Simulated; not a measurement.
Species: No LXVII. Configuration: [Kr]. Calculated with a radial shooting solver on a logarithmic mesh with Libxc functionals: non-relativistic Kohn-Sham, PBE, spin-polarised, spherical densities, point nucleus; relativity is left out, which matters for an element this heavy.

Unscreened Slater integrals over Kohn-Sham orbitals (cm^-1). They are taken over the spin-up orbitals.

\begin{tabular}{lr}
integral & value \\ \hline
F0(4p,4p) & 701590 \\
F2(4p,4p) & 364540 \\
F0(4p,4s) & 694110 \\
G1(4p,4s) & 462440 \\
F0(4p,3d) & 889820 \\
F2(4p,3d) & 258090 \\
G1(4p,3d) & 82756 \\
G3(4p,3d) & 84112 \\
F0(4p,3p) & 866400 \\
F2(4p,3p) & 283530 \\
G0(4p,3p) & 75386 \\
G2(4p,3p) & 91354 \\
F0(4s,4s) & 687530 \\
F0(4s,3d) & 870440 \\
G2(4s,3d) & 77297 \\
F0(4s,3p) & 848640 \\
G1(4s,3p) & 88023 \\
F0(3d,3d) & 1632700 \\
F2(3d,3d) & 846150 \\
F4(3d,3d) & 547830 \\
F0(3d,3p) & 1484100 \\
F2(3d,3p) & 707200 \\
G1(3d,3p) & 726200 \\
G3(3d,3p) & 492990 \\
F0(3p,3p) & 1397400 \\
F2(3p,3p) & 704490 \\
\end{tabular}

Time and hardware: the calculation behind this took 0.13 s on one thread (processor not recorded).
